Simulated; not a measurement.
Reactions of C2H8AlFSi (`[CH3][AlH][SiH2]CF`).

Program: an electronic-structure code. Geometries: PBE0-D4/def2-TZVP. ΔE: electronic, gas phase. CCSD(T)/CBS adds triple-zeta CCSD(T) − MP2 to the extrapolated MP2 energy (def2 sets, frozen cores). This one scheme is used for every species. Double bonds are as drawn, so ΔE can hold a change between cis and trans. DFT in def2-TZVPP. def2 core potentials past Kr. For Ga, I, Sb, Sn outer-core shells are correlated without core-valence functions, which leaves a few kJ/mol of doubt a bond. Scalar relativity is left out up to krypton. One conformer a species, not always the lowest. Close contacts that the SMILES don't draw, and that count in the energies: F···Al 2.06 Å in `[CH3][AlH][SiH2]CF`; Al···F 2.02 Å in `FC[SiH2][AlH][Cl]`; F···B 1.84 Å in `B[SiH2][SiH2]CF`; S···Al 2.50 Å in `[CH3][AlH][CH2]S`.

```tsv
reaction	B2PLYP (kJ/mol)	PBE0-D4 (kJ/mol)	ωB97M-V (kJ/mol)	MP2/CBS(def2) (kJ/mol)	CCSD(T)/CBS(def2) (kJ/mol)
`[CH3][AlH][SiH2]CF` + `[OH][Sn][Cl]` → `FC[SiH2][AlH][Cl]` + `[CH3][Sn][OH]`	-4	-2	-5	-8	-8
`[CH3][AlH][SiH2]CF` + `BO[SiH2]B` → `B[SiH2][SiH2]CF` + `B[O][AlH][CH3]`	-61	-68	-63	-64	-59
`[CH3][AlH][SiH2]CF` + `C/C=C/I` → `[CH3][AlH]/[CH]=C/I` + `C[SiH2]CF`	-34	-21	-28	-38	-27
`[CH3][AlH][SiH2]CF` + `C[B](F)[SnH3]` → `FC[SiH2][SnH3]` + `[CH3][AlH][B](C)F`	28	28	34	31	32
`[CH3][AlH][SiH2]CF` + H–F → `[CH3][AlH][SiH2]F` + fluoromethane	-125	-110	-109	-113	-112
`[CH3][AlH][SiH2]CF` + `BO[SiH2]F` → `FC[SiH2][SiH2]F` + `B[O][AlH][CH3]`	-13	-12	-4	-6	-4
`[CH3][AlH][SiH2]CF` + `C[SiH2][S][SbH2]` → `[CH3][AlH][SiH2][SbH2]` + `C[SiH2]SCF`	38	19	38	32	34
`[CH3][AlH][SiH2]CF` + `[CH3][GaH][Cl]` → `[CH3][AlH][SiH2]Cl` + `[CH3][GaH][CH2]F`	72	71	78	69	71
`[CH3][AlH][SiH2]CF` + `BCS` → `B[SiH2]CF` + `[CH3][AlH][CH2]S`	31	30	34	28	31
`[CH3][AlH][SiH2]CF` + `[SnH4]` → `FC[SiH2][SnH3]` + `[CH3][AlH2]`	-1	2	4	-9	-1
```

Largest T1 diagnostic: 0.017, for `[OH][Sn][Cl]`.

Wall times of runs on species here (2 to 13 atoms): PBE0-D4/def2-TZVPP single point (29 runs), 0.15 to 9.6 s each on 2 to 4 threads; wB97M-V/def2-TZVPP single point (29 runs), 0.55 to 30 s each on 2 to 4 threads; PBE0-D4/def2-TZVP relaxation (29 runs), 0.76 s to 7.7 min each on 2 to 4 threads; CCSD(T)/def2-TZVPP single point (29 runs), 0.25 s to 9.3 min each on 2 to 4 threads, plus one NVIDIA H100 GPU for one of the runs. They ran on various AMD EPYC, Arm Neoverse and Intel Xeon processors (where recorded). Some hosts and some GPUs were shared with other jobs. The program was a development build.
